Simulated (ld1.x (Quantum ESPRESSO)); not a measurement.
francium: TM pseudisation with LDA (PZ), scalar-relativistic reference atom.

The input file (ld1.x (Quantum ESPRESSO) 7.5):

```
&input
   title='Fr', zed=87., rel=1, dft='PZ', iswitch=3,
   config='[Rn] 6d0 7s1 7p0',
   nld=3, rlderiv=4.55, eminld=-4.0, emaxld=5.0, deld=0.02
 /
 &inputp
   pseudotype=2, tm=.true., lloc=2,
   nlcc=.true.,
   file_pseudopw='Fr.UPF', file_wfcaegen='ae.wfc', file_wfcncgen='nc.wfc', file_beta='beta', file_chi='chi'
 /
3
6S  1  0   2.00   0.00  0.90  0.90  0.0
6P  2  1   6.00   0.00  2.95  2.95  0.0
6D  3  2   0.00   0.00  4.20  4.20  0.0
 &test
   configts(1)='6s2 6p6 6d0 7s1 7p0'
 /
```

Command:

```bash
ld1.x < Fr.in > Fr.out
```

Resulting log (shortened: banner, matrices, multipoles, cross overlaps and the repeated all-electron block are left out):

```
Program LD1 v.7.5
     --------------------------- All-electron run ----------------------------

     Fr
     scalar relativistic calculation

     atomic number is 87.00
     dft =PZ   lsd =0 sic =0 latt =0  beta=0.20 tr2=1.0E-14
     Exchange-correlation= PZ
                           (   1   1   0   0   0   0   0)
     mesh =1287 r(mesh) = 100.39294 a.u. xmin = -7.00 dx = 0.01250
     1 Ry =  13.60569312 eV, c = 137.03599908

     n l     nl                  e(Ry)          e(Ha)          e(eV)
     1 0     1S 1( 2.00)     -7448.5835     -3724.2918   -101343.1413
     2 0     2S 1( 2.00)     -1362.7170      -681.3585    -18540.7087
     2 1     2P 1( 6.00)     -1151.8511      -575.9255    -15671.7321
     3 0     3S 1( 2.00)      -336.1155      -168.0577     -4573.0839
     3 1     3P 1( 6.00)      -276.7225      -138.3612     -3765.0009
     4 0     4S 1( 2.00)       -81.2566       -40.6283     -1105.5526
     4 1     4P 1( 6.00)       -61.8218       -30.9109      -841.1278
     3 2     3D 1(10.00)      -220.7834      -110.3917     -3003.9111
     5 0     5S 1( 2.00)       -16.3112        -8.1556      -221.9256
     5 1     5P 1( 6.00)       -10.5517        -5.2759      -143.5634
     4 2     4D 1(10.00)       -40.8033       -20.4017      -555.1575
     6 0     6S 1( 2.00)        -2.1091        -1.0545       -28.6953
     5 2     5D 1(10.00)        -4.2407        -2.1203       -57.6974
     4 3     4F 1(14.00)       -17.9704        -8.9852      -244.4993
     6 1     6P 1( 6.00)        -0.9071        -0.4535       -12.3411
     6 2     6D 1( 0.00)        -0.0230        -0.0115        -0.3136
     7 0     7S 1( 1.00)        -0.1717        -0.0859        -2.3363
     7 1     7P 1( 0.00)        -0.0478        -0.0239        -0.6504

     final scf error:  2.8E-15 reached in  26 iterations

     Etot =  -48492.206655 Ry,  -24246.103328 Ha, -659770.082607 eV

     Ekin =   55862.171013 Ry,   27931.085507 Ha,  760043.555992 eV
     Encl = -121872.787472 Ry,  -60936.393736 Ha,-1658163.746392 eV
     Eh   =   18349.328891 Ry,    9174.664445 Ha,  249655.337902 eV
     Exc  =    -830.919087 Ry,    -415.459544 Ha,  -11305.230109 eV

     normalization and overlap integrals

     s(1S/1S) =  1.000000  <r> =   0.0148  <r2> =    0.0003  r(max) =   0.0090
     s(2S/2S) =  1.000000  <r> =   0.0622  <r2> =    0.0046  r(max) =   0.0528
     s(2P/2P) =  1.000000  <r> =   0.0572  <r2> =    0.0040  r(max) =   0.0443
     s(3S/3S) =  1.000000  <r> =   0.1605  <r2> =    0.0295  r(max) =   0.1491
     s(3P/3P) =  1.000000  <r> =   0.1636  <r2> =    0.0311  r(max) =   0.1491
     s(4S/4S) =  1.000000  <r> =   0.3503  <r2> =    0.1384  r(max) =   0.3317
     s(4P/4P) =  1.000000  <r> =   0.3754  <r2> =    0.1600  r(max) =   0.3531
     s(3D/3D) =  1.000000  <r> =   0.1484  <r2> =    0.0258  r(max) =   0.1220
     s(5S/5S) =  1.000000  <r> =   0.7491  <r2> =    0.6276  r(max) =   0.7023
     s(5P/5P) =  1.000000  <r> =   0.8473  <r2> =    0.8070  r(max) =   0.7859
     s(4D/4D) =  1.000000  <r> =   0.3916  <r2> =    0.1766  r(max) =   0.3576
     s(6S/6S) =  1.000000  <r> =   1.7578  <r2> =    3.4669  r(max) =   1.5826
     s(5D/5D) =  1.000000  <r> =   1.0347  <r2> =    1.2230  r(max) =   0.9131
     s(4F/4F) =  1.000000  <r> =   0.3972  <r2> =    0.1864  r(max) =   0.3156
     s(6P/6P) =  1.000000  <r> =   2.2604  <r2> =    5.8109  r(max) =   1.9330
     s(6D/6D) =  1.000000  <r> =   6.5690  <r2> =   54.6863  r(max) =   4.3562
     s(7S/7S) =  1.000000  <r> =   5.3821  <r2> =   32.9705  r(max) =   4.5226
     s(7P/7P) =  1.000000  <r> =   8.1932  <r2> =   76.8715  r(max) =   6.8318

     ------------------------ End of All-electron run ------------------------

     --------------------- Generating NC pseudopotential ---------------------

      Generating local pot.: lloc=2, matching radius rcloc =   4.2000

      Computing core charge for nlcc:

       r > 1.41 : true rho core
       r < 1.41 : rho core = a sin(br)/r    a=  10.22  b=   1.91

      Integrated core pseudo-charge :  10.72
     Message from routine find_coeff:
     giving up minimization, the error is still 0.1026E+03

      Wfc   6S  rcut= 0.891  Using Troullier-Martins method

      Wfc   6P  rcut= 2.957  Using Troullier-Martins method

       Warning: n=1, l=0 expected 0 nodes, found 1
       Setting wfc to zero for this iteration
       (This warning will only be printed once per wavefunction)

     ------------------- End of pseudopotential generation -------------------

     Computing logarithmic derivative in   4.55107
     Message from routine find_coeff:
     giving up minimization, the error is still 0.1026E+03

       Warning: n=2, l=1 expected 0 nodes, found 1
       Setting wfc to zero for this iteration
       (This warning will only be printed once per wavefunction)

     Computing logarithmic derivative in   4.55107
     Computing the partial wave expansion
     R is outside the sphere for l=    0 j= 0.00
     R is outside the sphere for l=    1 j= 0.00
       no projector for channel:   2

     ---------------------- Testing the pseudopotential ----------------------

     Fr
     scalar relativistic calculation

     atomic number is 87.00   valence charge is  9.00
     dft =PZ   lsd =0 sic =0 latt =0  beta=0.20 tr2=1.0E-14
     mesh =1287 r(mesh) = 100.39294 xmin = -7.00 dx = 0.01250

     n l     nl             e AE (Ry)        e PS (Ry)    De AE-PS (Ry)
     1 0     6S   1( 2.00)       -2.10907       -1.43580       -0.67327  !
     2 1     6P   1( 6.00)       -0.90706       -0.90706        0.00000
     3 2     6D   1( 0.00)       -0.02305       -0.02312        0.00007
     2 0     7S   1( 1.00)       -0.17172       -0.14447       -0.02725  !
     3 1     7P   1( 0.00)       -0.04780       -0.04835        0.00054

     eps = 4.6E-15  iter = 15

     Etot =  -48492.206655 Ry,  -24246.103328 Ha, -659770.082607 eV
     Etotps =   -50.708164 Ry,     -25.354082 Ha,    -689.919724 eV

     Ekin =       8.173776 Ry,       4.086888 Ha,     111.209882 eV
     Encl =     -64.803476 Ry,     -32.401738 Ha,    -881.696202 eV
     Ehrt =      29.845673 Ry,      14.922836 Ha,     406.071065 eV
     Ecxc =     -21.303091 Ry,     -10.651545 Ha,    -289.843314 eV
     (Ecc =     -13.517598 Ry,      -6.758799 Ha,    -183.916287 eV)
     Epseu=      -2.621047 Ry,      -1.310523 Ha,     -35.661155 eV

     ---------------------- End of pseudopotential test ----------------------
```

A Bessel basis up to 400 Ry misses an occupied level by 1.35 Ry, so cutoffs and ghosts were not judged. The potential misses its own reference levels by up to 9.2 eV, so it is not fit for use. ld1.x takes every shell without a wave as core, so the model core holds the 7s electrons as well and exchange and correlation see them twice. This cancels in the reference configuration, but the file is broken for other ones, and its errors say nothing about a proper core correction.

Generation and configuration tests took about 3.6 s on one core of a shared server CPU.

Transferability test of the new file with ld1.x, input:

```
&input
   title='Fr', zed=87., rel=1, dft='PZ', iswitch=2,
   config='[Rn] 6d0 7s1 7p0'
 /
 &test
   file_pseudo='Fr.UPF', nconf=10,
   configts(1)='6s2 6p6 6d0 7s1 7p0',
   configts(2)='6s2 6p6 6d0 7s0 7p0',
   configts(3)='6s2 6p6 6d0 7s0.5 7p0',
   configts(4)='6s2 6p6 6d0 7s0 7p1',
   configts(5)='6s2 6p6 6d1 7s0 7p0',
   configts(6)='6s1 6p6 6d0 7s1 7p0',
   configts(7)='6s2 6p6 6d0.5 7s0.5 7p0',
   configts(8)='6s2 6p5 6d0 7s1 7p0',
   configts(9)='6s2 6p6 6d0 7s1 7p0', lsdts(9)=1,
   configts(10)='6s2 6p6 6d0 7s0.5 7p0', lsdts(10)=1
 /
```

```bash
ld1.x < Fr.test.in > Fr.test.out
```

Pseudopotential blocks of its output, shortened (energy terms left out; the distinct warnings before each block abridged to one line each):

```
     Warning: n=1, l=0 expected 0 nodes, found 1
     Warning: n=2, l=1 expected 0 nodes, found 1
     ---------------------- Testing the pseudopotential ----------------------

     n l     nl             e AE (Ry)        e PS (Ry)    De AE-PS (Ry)
     1 0     6S   1( 2.00)       -2.10907       -1.43580       -0.67327  !
     2 1     6P   1( 6.00)       -0.90706       -0.90706        0.00000
     3 2     6D   1( 0.00)       -0.02305       -0.02312        0.00007
     2 0     7S   1( 1.00)       -0.17172       -0.14447       -0.02725  !
     3 1     7P   1( 0.00)       -0.04780       -0.04835        0.00054

     eps = 5.0E-15  iter = 15

     Etot =  -48492.206655 Ry,  -24246.103328 Ha, -659770.082607 eV
     Etotps =   -50.708164 Ry,     -25.354082 Ha,    -689.919724 eV

     ---------------------- End of pseudopotential test ----------------------

          ---------------------- Testing the pseudopotential ----------------------

     n l     nl             e AE (Ry)        e PS (Ry)    De AE-PS (Ry)
     1 0     6S   1( 2.00)       -2.50247       -1.80378       -0.69868  !
     2 1     6P   1( 6.00)       -1.29438       -1.27201       -0.02237  !
     3 2     6D   1( 0.00)       -0.30466       -0.31606        0.01140  !
     2 0     7S   1( 0.00)       -0.44096       -0.42548       -0.01548  !
     3 1     7P   1( 0.00)       -0.23988       -0.28785        0.04797  !

     eps = 2.8E-15  iter = 13

     Etot =  -48491.898450 Ry,  -24245.949225 Ha, -659765.889264 eV
     Etotps =   -50.428117 Ry,     -25.214059 Ha,    -686.109485 eV
     dEtot_ae =       0.308205 Ry
     dEtot_ps =       0.280047 Ry,   Delta E=       0.028158 Ry

     ---------------------- End of pseudopotential test ----------------------

          ---------------------- Testing the pseudopotential ----------------------

     n l     nl             e AE (Ry)        e PS (Ry)    De AE-PS (Ry)
     1 0     6S   1( 2.00)       -2.29480       -1.60946       -0.68534  !
     2 1     6P   1( 6.00)       -1.09053       -1.07954       -0.01099  !
     3 2     6D   1( 0.00)       -0.15743       -0.15898        0.00155
     2 0     7S   1( 0.50)       -0.30829       -0.27907       -0.02923  !
     3 1     7P   1( 0.00)       -0.15144       -0.16119        0.00975  !

     eps = 4.7E-15  iter = 12

     Etot =  -48492.087036 Ry,  -24246.043518 Ha, -659768.455109 eV
     Etotps =   -50.603379 Ry,     -25.301689 Ha,    -688.494044 eV
     dEtot_ae =       0.119619 Ry
     dEtot_ps =       0.104786 Ry,   Delta E=       0.014833 Ry

     ---------------------- End of pseudopotential test ----------------------

          ---------------------- Testing the pseudopotential ----------------------

     n l     nl             e AE (Ry)        e PS (Ry)    De AE-PS (Ry)
     1 0     6S   1( 2.00)       -2.21877       -1.51327       -0.70549  !
     2 1     6P   1( 6.00)       -1.01287       -0.98367       -0.02920  !
     3 2     6D   1( 0.00)       -0.08271       -0.06816       -0.01455  !
     2 0     7S   1( 0.00)       -0.22832       -0.18663       -0.04169  !
     3 1     7P   1( 1.00)       -0.09558       -0.08225       -0.01333  !

     eps = 5.2E-15  iter = 29

     Etot =  -48492.079417 Ry,  -24246.039708 Ha, -659768.351441 eV
     Etotps =   -50.608020 Ry,     -25.304010 Ha,    -688.557196 eV
     dEtot_ae =       0.127238 Ry
     dEtot_ps =       0.100144 Ry,   Delta E=       0.027094 Ry

     ---------------------- End of pseudopotential test ----------------------

          BEWARE! Errors in PS-KS equations
     ---------------------- Testing the pseudopotential ----------------------

     n l     nl             e AE (Ry)        e PS (Ry)    De AE-PS (Ry)
     1 0     6S   1( 2.00)       -2.14598       -1.62537       -0.52061  !
     2 1     6P   1( 6.00)       -0.94357       -1.09376        0.15019  !
     3 2     6D   1( 1.00)       -0.04811       -0.00000       -0.04811  !
     2 0     7S   1( 0.00)       -0.19330       -0.25129        0.05799  !
     3 1     7P   1( 0.00)       -0.07192       -0.09350        0.02158  !

     eps = 2.7E-15  iter = 88

     Etot =  -48492.060233 Ry,  -24246.030117 Ha, -659768.090433 eV
     Etotps =   -50.475681 Ry,     -25.237840 Ha,    -686.756623 eV
     dEtot_ae =       0.146422 Ry
     dEtot_ps =       0.232484 Ry,   Delta E=      -0.086061 Ry

     ---------------------- End of pseudopotential test ----------------------

          ---------------------- Testing the pseudopotential ----------------------

     n l     nl             e AE (Ry)        e PS (Ry)    De AE-PS (Ry)
     1 0     6S   1( 1.00)       -2.84552       -2.14596       -0.69957  !
     2 1     6P   1( 6.00)       -1.57511       -1.55451       -0.02060  !
     3 2     6D   1( 0.00)       -0.46192       -0.45315       -0.00877  !
     2 0     7S   1( 1.00)       -0.57369       -0.52309       -0.05060  !
     3 1     7P   1( 0.00)       -0.34721       -0.35627        0.00905  !

     eps = 7.8E-15  iter = 16

     Etot =  -48489.738104 Ry,  -24244.869052 Ha, -659736.496261 eV
     Etotps =   -48.959286 Ry,     -24.479643 Ha,    -666.125023 eV
     dEtot_ae =       2.468551 Ry
     dEtot_ps =       1.748878 Ry,   Delta E=       0.719673 Ry

     ---------------------- End of pseudopotential test ----------------------

          Warning: convergence not achieved
     ---------------------- Testing the pseudopotential ----------------------

     n l     nl             e AE (Ry)        e PS (Ry)    De AE-PS (Ry)
     1 0     6S   1( 2.00)       -2.12901       -1.53646       -0.59255  !
     2 1     6P   1( 6.00)       -0.92675       -1.00680        0.08005  !
     3 2     6D   1( 0.50)       -0.03745       -0.00944       -0.02801  !
     2 0     7S   1( 0.50)       -0.18385       -0.21236        0.02852  !
     3 1     7P   1( 0.00)       -0.06207       -0.08069        0.01862  !

     eps = 1.4E-10  iter =201

     Etot =  -48492.133057 Ry,  -24246.066529 Ha, -659769.081256 eV
     Etotps =   -50.615245 Ry,     -25.307622 Ha,    -688.655488 eV
     dEtot_ae =       0.073598 Ry
     dEtot_ps =       0.092920 Ry,   Delta E=      -0.019322 Ry

     ---------------------- End of pseudopotential test ----------------------

          ---------------------- Testing the pseudopotential ----------------------

     n l     nl             e AE (Ry)        e PS (Ry)    De AE-PS (Ry)
     1 0     6S   1( 2.00)       -2.77572       -2.09357       -0.68216  !
     2 1     6P   1( 5.00)       -1.52658       -1.52187       -0.00471
     3 2     6D   1( 0.00)       -0.44730       -0.44497       -0.00233
     2 0     7S   1( 1.00)       -0.56575       -0.51876       -0.04699  !
     3 1     7P   1( 0.00)       -0.34406       -0.35324        0.00917  !

     eps = 1.9E-15  iter = 14

     Etot =  -48490.997758 Ry,  -24245.498879 Ha, -659753.634717 eV
     Etotps =   -49.527016 Ry,     -24.763508 Ha,    -673.849384 eV
     dEtot_ae =       1.208898 Ry
     dEtot_ps =       1.181148 Ry,   Delta E=       0.027749 Ry

     ---------------------- End of pseudopotential test ----------------------

          ---------------------- Testing the pseudopotential ----------------------

     n l     nl             e AE (Ry)        e PS (Ry)    De AE-PS (Ry)
     1 0     6S   1( 1.00)       -2.10727       -1.43469       -0.67258  !
     2 1     6P   1( 3.00)       -0.90714       -0.90685       -0.00029
     3 2     6D   1( 0.00)       -0.03125       -0.02929       -0.00196
     2 0     7S   1( 1.00)       -0.18325       -0.15281       -0.03045  !
     3 1     7P   1( 0.00)       -0.05446       -0.05400       -0.00046
     1 0     6S   2( 1.00)       -2.10526       -1.43252       -0.67273  !
     2 1     6P   2( 3.00)       -0.90138       -0.90297        0.00159
     3 2     6D   2( 0.00)       -0.00522       -0.00678        0.00156
     2 0     7S   2( 0.00)       -0.14855       -0.13157       -0.01698  !
     3 1     7P   2( 0.00)       -0.03054       -0.03903        0.00849  !

     eps = 1.2E-15  iter = 15

     Etot =  -48492.214313 Ry,  -24246.107157 Ha, -659770.186803 eV
     Etotps =   -50.713298 Ry,     -25.356649 Ha,    -689.989566 eV
     dEtot_ae =      -0.007658 Ry
     dEtot_ps =      -0.005133 Ry,   Delta E=      -0.002525 Ry

     ---------------------- End of pseudopotential test ----------------------

          ---------------------- Testing the pseudopotential ----------------------

     n l     nl             e AE (Ry)        e PS (Ry)    De AE-PS (Ry)
     1 0     6S   1( 1.00)       -2.29478       -1.60961       -0.68518  !
     2 1     6P   1( 3.00)       -1.09165       -1.08022       -0.01143  !
     3 2     6D   1( 0.00)       -0.16431       -0.16366       -0.00065
     2 0     7S   1( 0.50)       -0.31677       -0.28478       -0.03199  !
     3 1     7P   1( 0.00)       -0.15744       -0.16557        0.00813  !
     1 0     6S   2( 1.00)       -2.29352       -1.60829       -0.68523  !
     2 1     6P   2( 3.00)       -1.08807       -1.07785       -0.01022  !
     3 2     6D   2( 0.00)       -0.14641       -0.15307        0.00666  !
     2 0     7S   2( 0.00)       -0.29500       -0.27201       -0.02299  !
     3 1     7P   2( 0.00)       -0.13976       -0.15565        0.01589  !

     eps = 4.3E-15  iter = 15

     Etot =  -48492.089547 Ry,  -24246.044774 Ha, -659768.489273 eV
     Etotps =   -50.604938 Ry,     -25.302469 Ha,    -688.515251 eV
     dEtot_ae =       0.117108 Ry
     dEtot_ps =       0.103227 Ry,   Delta E=       0.013881 Ry

     ---------------------- End of pseudopotential test ----------------------
```
